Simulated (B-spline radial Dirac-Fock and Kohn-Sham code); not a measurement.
# The free hassium atom: differential elastic cross section for positrons at 31.4 keV

The computed values come from a radial atomic solver: relativistic (Dirac) partial waves in the static field of the Dirac-Fock atom, without polarisation or absorption potentials.

```
θ (°)  dσ/dΩ (a₀²/sr)
    5            11.3
   10            1.37
   15           0.387
   20           0.151
   25          0.0732
   30          0.0407
   35          0.0246
   40          0.0159
   45          0.0107
   50         0.00752
   55         0.00547
   60         0.00409
   65         0.00315
   70         0.00248
   75         0.00199
   80         0.00163
   85         0.00135
   90         0.00114
   95        0.000976
  100        0.000846
  105        0.000742
  110        0.000658
  115        0.000590
  120        0.000534
  125        0.000487
  130        0.000449
  135        0.000418
  140        0.000392
  145        0.000370
  150        0.000353
  155        0.000339
  160        0.000328
  165        0.000319
  170        0.000313
  175        0.000310
```

The total elastic cross section is 2.09 a₀², the first transport cross section 0.0275 a₀² and the second, weighted with (3/2) sin²θ, 0.0622 a₀². The mean deflection is ⟨1 − cos θ⟩ = 0.0132, and 0.18 % of the collisions scatter beyond 90°.

Phase shifts modulo π (rad) for κ = −1 to −5: 1.332, -0.765, -0.067, 0.428, 0.801.
